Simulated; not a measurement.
Polarisabilities and homonuclear dispersion coefficients (atomic units). Calculated with a radial shooting solver on a logarithmic mesh with Libxc functionals: scalar-relativistic Kohn-Sham, LB94 model potential, spin-polarised, spherical densities, finite nucleus; open shells are filled with parallel spins first (spin-orbit coupling, left out, can overturn this in heavy ions); Fermi nuclear charge, rms radius of each element as measured or else 0.836 A^(1/3) + 0.57 fm. Response by self-consistent Sternheimer equations with the Hartree and adiabatic LDA kernel, the relativistic mass of each level held fixed and spin-orbit coupling left out. For heavy and open-shell atoms this level of theory can miss by tens of per cent. "Uncoupled" leaves out the induced potential. Quadrupole and octupole values are given only where no p, d or f shell is open.

species	configuration	alpha1 (bohr^3)	alpha1, uncoupled	C6
Ir3+	[Xe] 4f14 5d6	6.619	10.09	37.74
F2+	[He] 2s2 2p3	1.235	1.605	1.552
At2+	[Hg] 6p3	15.69	25.19	128.6
Ho3+	[Xe] 4f10	5.014	9.560	26.58
Th+	[Rn] 6d1 7s2	72.87	126.4	985.7

Time and hardware: 5 timed runs behind this took 0.25 to 2.5 s of wall time each (median 1.9 s), on one thread (processor not recorded).
